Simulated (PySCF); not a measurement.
Ga(H)(OH)2(OH2) (GaH5O3), SMILES O.[OH][GaH][OH] (of its parts, which are bonded in the computed structure), neutral, multiplicity 1. Atoms are numbered in the order given.

```xyz
9

Ga     0.3134     0.3583     0.0000
H      1.7570     0.9435     0.0000
O     -0.7182     0.2541     1.4907
H     -0.4372     0.7704     2.2513
O     -0.7182     0.2541    -1.4907
H     -0.4372     0.7704    -2.2513
O      0.2075    -1.7587     0.0000
H     -0.3829    -1.7947    -0.7754
H     -0.3829    -1.7947     0.7754
```

The structure is a stationary point at ωB97X-D3(BJ)/def2-SVP. Other conformers were not sampled.

Calculation: PBE/def2-TZVP in PySCF.

The molecule is in vacuum.

Computed frontier levels, gap, dipole moment and polarisability:
```json
{
 "highest_occupied_level": "-6.50 eV",
 "lowest_empty_level": "-0.62 eV",
 "orbital_gap": "5.88 eV",
 "dipole_moment": "0.86 D",
 "quadrupole, principal values (traceless, Buckingham form, about the centre of nuclear charge)": "-10.70, 5.22, 5.48 D·Å",
 "mean_static_polarisability": "43.7 bohr³ (6.47 Å³)",
 "polarisability_principal_values": "38.8, 46.1, 46.1 bohr³"
}
```
